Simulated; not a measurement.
No II, 101 electrons, occupied as [Rn] 5f14 7s1 (the NIST ground configuration).

Method: Dirac Kohn-Sham, PBE, spin-unpolarised, spherical densities, finite nucleus; Fermi nuclear charge, rms radius 5.9 fm (estimated from 0.836 A^(1/3) + 0.57 fm); computed with a radial shooting solver on a logarithmic mesh with Libxc functionals.

Energy parts (eV):
part                       energy
total                 -1000275.93
kinetic                1306415.77
electron-nucleus      -2657928.90
Hartree                 367105.47
exchange-correlation    -15868.27

Orbitals (lengths in bohr, moments of r in powers of bohr; r(max) is where P^2 peaks):
[
 {"orbital": "1s1/2", "occ.": "2", "eigenvalue (eV)": "-149474.5", "r(max)": "0.006636", "<r>": "0.01162", "<r^4>": "1.109e-07", "<1/r>": "149.4"},
 {"orbital": "2s1/2", "occ.": "2", "eigenvalue (eV)": "-29082.15", "r(max)": "0.04114", "<r>": "0.04784", "<r^4>": "0.00001418", "<1/r>": "38.79"},
 {"orbital": "2p1/2", "occ.": "2", "eigenvalue (eV)": "-28196.21", "r(max)": "0.02831", "<r>": "0.03804", "<r^4>": "7.781e-06", "<1/r>": "38.91"},
 {"orbital": "2p3/2", "occ.": "4", "eigenvalue (eV)": "-21710.16", "r(max)": "0.03864", "<r>": "0.04974", "<r^4>": "0.00001798", "<1/r>": "25.71"},
 {"orbital": "3s1/2", "occ.": "2", "eigenvalue (eV)": "-7575.093", "r(max)": "0.1170", "<r>": "0.1253", "<r^4>": "0.0005041", "<1/r>": "13.91"},
 {"orbital": "3p1/2", "occ.": "2", "eigenvalue (eV)": "-7157.621", "r(max)": "0.1074", "<r>": "0.1169", "<r^4>": "0.0004171", "<1/r>": "13.85"},
 {"orbital": "3p3/2", "occ.": "4", "eigenvalue (eV)": "-5623.392", "r(max)": "0.1276", "<r>": "0.1377", "<r^4>": "0.0007648", "<1/r>": "10.34"},
 {"orbital": "3d3/2", "occ.": "4", "eigenvalue (eV)": "-4967.336", "r(max)": "0.09730", "<r>": "0.1180", "<r^4>": "0.0004708", "<1/r>": "10.24"},
 {"orbital": "3d5/2", "occ.": "6", "eigenvalue (eV)": "-4677.294", "r(max)": "0.1025", "<r>": "0.1240", "<r^4>": "0.0005551", "<1/r>": "9.622"},
 {"orbital": "4s1/2", "occ.": "2", "eigenvalue (eV)": "-2042.000", "r(max)": "0.2592", "<r>": "0.2700", "<r^4>": "0.009740", "<1/r>": "5.964"},
 {"orbital": "4p1/2", "occ.": "2", "eigenvalue (eV)": "-1845.412", "r(max)": "0.2540", "<r>": "0.2666", "<r^4>": "0.009625", "<1/r>": "5.863"},
 {"orbital": "4p3/2", "occ.": "4", "eigenvalue (eV)": "-1425.250", "r(max)": "0.2920", "<r>": "0.3060", "<r^4>": "0.01640", "<1/r>": "4.663"},
 {"orbital": "4d3/2", "occ.": "4", "eigenvalue (eV)": "-1115.685", "r(max)": "0.2784", "<r>": "0.2991", "<r^4>": "0.01622", "<1/r>": "4.491"},
 {"orbital": "4d5/2", "occ.": "6", "eigenvalue (eV)": "-1041.987", "r(max)": "0.2888", "<r>": "0.3103", "<r^4>": "0.01863", "<1/r>": "4.271"},
 {"orbital": "4f5/2", "occ.": "6", "eigenvalue (eV)": "-634.0534", "r(max)": "0.2400", "<r>": "0.2921", "<r^4>": "0.01689", "<1/r>": "4.038"},
 {"orbital": "4f7/2", "occ.": "8", "eigenvalue (eV)": "-613.3392", "r(max)": "0.2445", "<r>": "0.2974", "<r^4>": "0.01803", "<1/r>": "3.956"},
 {"orbital": "5s1/2", "occ.": "2", "eigenvalue (eV)": "-476.0947", "r(max)": "0.5250", "<r>": "0.5464", "<r^4>": "0.1558", "<1/r>": "2.717"},
 {"orbital": "5p1/2", "occ.": "2", "eigenvalue (eV)": "-393.6207", "r(max)": "0.5344", "<r>": "0.5612", "<r^4>": "0.1779", "<1/r>": "2.607"},
 {"orbital": "5p3/2", "occ.": "4", "eigenvalue (eV)": "-283.0415", "r(max)": "0.6094", "<r>": "0.6439", "<r^4>": "0.3086", "<1/r>": "2.143"},
 {"orbital": "5d3/2", "occ.": "4", "eigenvalue (eV)": "-162.5159", "r(max)": "0.6422", "<r>": "0.7008", "<r^4>": "0.4676", "<1/r>": "1.923"},
 {"orbital": "5d5/2", "occ.": "6", "eigenvalue (eV)": "-146.2969", "r(max)": "0.6655", "<r>": "0.7289", "<r^4>": "0.5494", "<1/r>": "1.833"},
 {"orbital": "5f5/2", "occ.": "6", "eigenvalue (eV)": "-13.9502", "r(max)": "0.7776", "<r>": "1.035", "<r^4>": "4.136", "<1/r>": "1.303"},
 {"orbital": "5f7/2", "occ.": "8", "eigenvalue (eV)": "-11.6151", "r(max)": "0.7950", "<r>": "1.080", "<r^4>": "5.336", "<1/r>": "1.255"},
 {"orbital": "6s1/2", "occ.": "2", "eigenvalue (eV)": "-70.2594", "r(max)": "1.100", "<r>": "1.210", "<r^4>": "3.902", "<1/r>": "1.119"},
 {"orbital": "6p1/2", "occ.": "2", "eigenvalue (eV)": "-45.6219", "r(max)": "1.189", "<r>": "1.348", "<r^4>": "6.382", "<1/r>": "0.9914"},
 {"orbital": "6p3/2", "occ.": "4", "eigenvalue (eV)": "-29.1272", "r(max)": "1.418", "<r>": "1.647", "<r^4>": "14.73", "<1/r>": "0.7833"},
 {"orbital": "7s1/2", "occ.": "1", "eigenvalue (eV)": "-9.7837", "r(max)": "2.944", "<r>": "3.419", "<r^4>": "264.0", "<1/r>": "0.3658"}
]

The highest occupied level is 7s1/2 at -9.784 eV. Summed over all electrons, <r^2> = 65.22 bohr^2, which gives a Langevin (diamagnetic) susceptibility term of -51.7 x 10^-6 cm^3/mol.

The calculation behind this took 0.2 s (wall time) on one thread (processor not recorded).
